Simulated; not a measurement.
Results of a calculation; reference values are marked as such.
Ti3+, configuration [Ar] 3d1.

Code: a radial shooting solver on a logarithmic mesh with Libxc functionals. Model: scalar-relativistic Kohn-Sham, PBE, spin-polarised, spherical densities, finite nucleus; open shells are filled with parallel spins first; Fermi nuclear charge, rms radius 3.5921 fm.

Energy parts (eV):
part                      energy
total                 -23179.021
kinetic                23376.095
electron-nucleus      -54479.858
Hartree                 9043.101
exchange-correlation   -1118.358

Orbitals (lengths in bohr, moments of r in powers of bohr; r(90%) holds 90 % of the orbital's charge):
1s up: occ. 1; eigenvalue (eV) -4902.332; r(90%) 0.124; <r^4> 0.0001092
1s down: occ. 1; eigenvalue (eV) -4902.340; r(90%) 0.124; <r^4> 0.0001092
2s up: occ. 1; eigenvalue (eV) -571.0679; r(90%) 0.505; <r^4> 0.02748
2s down: occ. 1; eigenvalue (eV) -570.7045; r(90%) 0.505; <r^4> 0.02741
2p up: occ. 3; eigenvalue (eV) -478.3105; r(90%) 0.477; <r^4> 0.02219
2p down: occ. 3; eigenvalue (eV) -478.0299; r(90%) 0.477; <r^4> 0.02211
3s up: occ. 1; eigenvalue (eV) -95.5617; r(90%) 1.48; <r^4> 2.041
3s down: occ. 1; eigenvalue (eV) -94.4345; r(90%) 1.48; <r^4> 2.048
3p up: occ. 3; eigenvalue (eV) -71.4333; r(90%) 1.61; <r^4> 2.884
3p down: occ. 3; eigenvalue (eV) -70.3218; r(90%) 1.62; <r^4> 2.906
3d up: occ. 1; eigenvalue (eV) -35.1774; r(90%) 2.08; <r^4> 8.030
3d down: occ. 0; eigenvalue (eV) -34.1144; r(90%) 2.10; <r^4> 8.229

The highest occupied level is 3d up at -35.177 eV. The electron density at the nucleus is 8541 e/bohr^3 (large components only).

Time and hardware: the calculation behind this took 0.13 s on one thread (processor not recorded).
